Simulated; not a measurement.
Ionisation ladder of potassium, from K to K18+. Each ion is in the ground configuration listed by NIST, and IE = E(next ion) - E(this ion), with E = 0 for the bare nucleus. All-electron calculation, scalar-relativistic Kohn-Sham, PBE, spin-polarised, spherical densities, finite nucleus; open shells are filled with parallel spins first; Fermi nuclear charge, rms radius 3.4349 fm. Program: a radial shooting solver on a logarithmic mesh with Libxc functionals.

| species | configuration | E (hartree) | IE, Delta-SCF (eV) | -e(HOMO) (eV) | HOMO | <r> HOMO (bohr) | IE, NIST (eV) | kind | error (eV) |
|---|---|---|---|---|---|---|---|---|---|
| K | [Ar] 4s1 | -602.09154 | 4.467 | 2.543 | 4s up | 4.93 | 4.341 | exp. | +0.126 |
| K+ | [Ar] | -601.92737 | 31.629 | 24.884 | 3p | 1.43 | 31.625 | exp. | +0.004 |
| K2+ | [Ne] 3s2 3p5 | -600.76505 | 45.789 | 38.560 | 3p down | 1.36 | 45.803 | semi-emp. | -0.014 |
| K3+ | [Ne] 3s2 3p4 | -599.08234 | 60.670 | 53.149 | 3p down | 1.30 | 60.92 | semi-emp. | -0.247 |
| K4+ | [Ne] 3s2 3p3 | -596.85276 | 81.980 | 73.383 | 3p up | 1.23 | 82.7 | semi-emp. | -0.680 |
| K5+ | [Ne] 3s2 3p2 | -593.84006 | 99.619 | 90.708 | 3p up | 1.19 | 99.4 | semi-emp. | +0.179 |
| K6+ | [Ne] 3s2 3p1 | -590.17915 | 117.66 | 108.62 | 3p up | 1.15 | 117.6 | exp. | +0.1 |
| K7+ | [Ne] 3s2 | -585.85508 | 154.89 | 145.83 | 3s | 1.08 | 154.87 | semi-emp. | 0.0 |
| K8+ | [Ne] 3s1 | -580.16280 | 176.91 | 167.56 | 3s up | 1.06 | 175.82 | semi-emp. | +1.1 |
| K9+ | [Ne] | -573.66139 | 504.58 | 474.29 | 2p | 0.344 | 503.7 | semi-emp. | +0.9 |
| K10+ | [He] 2s2 2p5 | -555.11860 | 566.32 | 535.27 | 2p down | 0.335 | 566 | semi-emp. | +0.7 |
| K11+ | [He] 2s2 2p4 | -534.30666 | 629.00 | 597.66 | 2p down | 0.326 | 631 | semi-emp. | -2.1 |
| K12+ | [He] 2s2 2p3 | -511.19133 | 717.59 | 682.78 | 2p up | 0.314 | 714.7 | semi-emp. | +2.9 |
| K13+ | [He] 2s2 2p2 | -484.82055 | 788.21 | 752.76 | 2p up | 0.307 | 786.3 | semi-emp. | +1.9 |
| K14+ | [He] 2s2 2p1 | -455.85443 | 859.41 | 823.88 | 2p up | 0.300 | 860.9 | semi-emp. | -1.5 |
| K15+ | [He] 2s2 | -424.27179 | 964.94 | 937.33 | 2s | 0.341 | 967.7 | semi-emp. | -2.8 |
| K16+ | [He] 2s1 | -388.81103 | 1036.4 | 1008.4 | 2s up | 0.336 | 1034.5 | theory | +1.9 |
| K17+ | [He] | -350.72281 | 4611.3 | 4496.0 | 1s | 0.0802 | 4610.8 | theory | +0.5 |
| K18+ | 1s1 | -181.26065 | 4932.4 | 4813.6 | 1s up | 0.0786 | 4934.0 | theory | -1.7 |

Reference values: NIST Atomic Spectra Database (exp. = measured, semi-emp. = semi-empirical, theory = theoretical value adopted there). Errors are taken from the NIST values before rounding. The ionisation energy per charge of the ion left behind rises most, in proportion, at K17+ ([He]), from 60.967 to 256.18 eV. Against the entries that are not theoretical the mean signed error is +0.2 % and the largest +2.9 %. Open shells are spherical and high-spin; term and fine-structure splittings are not resolved.

Timing: 19 timed runs behind this took 0.04 to 3.8 s of wall time each (median 0.09 s), on one thread (processor not recorded).
